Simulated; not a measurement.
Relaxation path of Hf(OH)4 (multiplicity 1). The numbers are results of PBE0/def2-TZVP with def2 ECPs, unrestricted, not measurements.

```xyz
9

Hf     0.0519    -0.2316    -0.0657
O      1.5351    -0.4165    -1.1143
H      2.1414     0.3143    -1.1237
O      0.4511    -0.0003     1.7615
H      0.3575     0.9088     2.0219
O     -0.6297     1.4506    -0.5922
H     -1.0945     1.4005    -1.4307
O     -1.3253    -1.5096    -0.1796
H     -1.4875    -1.9162     0.7227
```
Charge 0, spin multiplicity 1.

Energy above the end point at the optimiser's evaluations (trial steps that it rejected included):

(evaluation, kcal/mol): (1, 29.94); (3, 5.55); (4, 1.02); (6, 0.14); (8, 0.05); (10, 0.03); (11, 0.23); (13, 0.02); (15, 0.01); (17, 0.00); (18, 0.00); (20, 0.00)

Distances along the way (Å):

| evaluation | Hf1–H3 | Hf1–H5 | Hf1–H7 | Hf1–H9 |
|---|---|---|---|---|
| 1 | 2.40 | 2.40 | 2.42 | 2.41 |
| 4 | 2.74 | 2.75 | 2.77 | 2.75 |
| 8 | 2.85 | 2.83 | 2.82 | 2.84 |
| 12 | 2.84 | 2.82 | 2.82 | 2.84 |
| 16 | 2.83 | 2.83 | 2.83 | 2.83 |
| 20 | 2.83 | 2.83 | 2.83 | 2.83 |

Outcome: all four OH groups stay intact and bound through O; the Hf–O–H angles open, so the non-bonded Hf···H distances grow to 2.83 Å, and the centre is tetrahedral; minimum (S4). Spin–orbit coupling is left out, which matters for heavy atoms. No other multiplicity that converged ends lower. <S²> = 0.00.
